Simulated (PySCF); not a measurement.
**Identify the compound**

An unknown has the formula C5H13OPSi. Its calculated NMR data are:

$^{1}$H NMR (400 MHz, computed): δ 7.02 (m, 1H), 4.21 (m, 1H), 2.36 (m, 2H), 1.86 (m, 2H), 1.10 (m, 2H), 0.71 (m, 2H), -0.04 (d, 3H).

$^{13}$C{$^{1}$H} NMR (computed): δ 29.7 (CH2), 8.2 (CH2), -4.7 (CH3).

[PySCF 2.14: shielding tensors at PBE0/pcSseg-1 (GIAO); coordinates at the GFN2-xTB level; single conformer; rapidly exchanging positions averaged; in vacuum; non-relativistic]

Referencing at the same level of theory: TMS for $^{1}$H and $^{13}$C.

**Question.** Which of these isomers gave the spectra?
A. CC/C=C/CO[SiH2]P
B. C[Si@H]1CC[P@H](=O)CC1
C. O=[P@@H]1CCCC[C@@H]1[SiH3]
D. CP1(=O)CC[SiH2]CC1

**Answer.** B. 

3 carbon signals for 5 carbons: some carbons are equivalent by symmetry or fast rotation. Carbon types of the structure: 4 × CH2, 1 × CH3, leaving 2 H on heteroatoms. δC 8.2: sp3 CH2 bonded to Si; an electropositive neighbour leaves it electron-rich and shielded. δC -4.7: methyl carbon bonded to Si; an electropositive neighbour leaves it electron-rich and shielded. δH 4.21: hydrogen on a silicon bonded to 3 C, in a 6-membered ring. δH 1.10, 0.71: hydrogen on an sp3 CH2 bonded to Si. δH -0.04: hydrogen on a methyl carbon bonded to Si; an electropositive neighbour shields it, as in TMS itself.

The others: O=[P@@H]1CCCC[C@@H]1[SiH3] would give 5 carbon signals, not 3; CP1(=O)CC[SiH2]CC1 has carbons computed at 31.1, 20.3, 4.1; CC/C=C/CO[SiH2]P would give 5 carbon signals, not 3.

Splittings by $^{31}$P in the carbon and heteronuclear signals aren't shown, as no couplings were computed. Shifts are as computed. Against solution values, carbons near 30 ppm lie about +3 ppm off and those near 130 ppm about +5 ppm. Of 1211 compounds with measured shifts, 218 miss one by over three times the rms of a fit or turn the order of signals round; such compounds aren't used in these exercises. Multiplicities follow the n + 1 count of equivalent neighbours, as no J values were calculated; m marks all less simple cases, F and P coupling included.

Run times: 4 timed runs behind this (PBE0/pcSseg-1 NMR shielding; inputs of 21 atoms) took 39 s to 1.9 min of wall time each, on one thread of Arm Neoverse V1 or Intel Xeon at 2.5 GHz (where recorded). Some hosts were shared, so the times are rough.
